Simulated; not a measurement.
Results of a calculation; reference values are marked as such.
Polarisability of the bohrium ion Bh+, [Rn] 5f14 6d4 7s2, at imaginary frequency. Code: a radial shooting solver on a logarithmic mesh with Libxc functionals. Model: scalar-relativistic Kohn-Sham, LDA (Slater exchange, VWN5 correlation), spin-polarised, spherical densities, finite nucleus; open shells are filled with parallel spins first (spin-orbit coupling, left out, can overturn this in heavy ions); Fermi nuclear charge, rms radius 5.97 fm (estimated from 0.836 A^(1/3) + 0.57 fm). Response by self-consistent Sternheimer equations with the Hartree and adiabatic LDA kernel, the relativistic mass of each level held fixed and spin-orbit coupling left out.

w (hartree)  alpha1(iw) (bohr^3)
0.00266                    31.19
0.0143                     31.15
0.0360                     30.91
0.0697                     30.17
0.118                      28.46
0.186                      25.41
0.280                      21.06
0.413                      16.13
0.605                      11.51
0.892                      7.701
1.35                       4.832
2.12                       2.790
3.59                       1.416
6.94                      0.5622
17.5                      0.1287

Static values: alpha1 = 31.19 bohr^3 (4.622 angstrom^3; uncoupled 60.60). C6 = 337.0, triple-dipole C9 = 7216 atomic units. One-pole (London) frequency 4 C6 / (3 alpha1^2) = 0.462 hartree, against 0.518 for minus the highest occupied eigenvalue.

The calculation behind this took 2.1 s of wall time on one thread (processor not recorded).
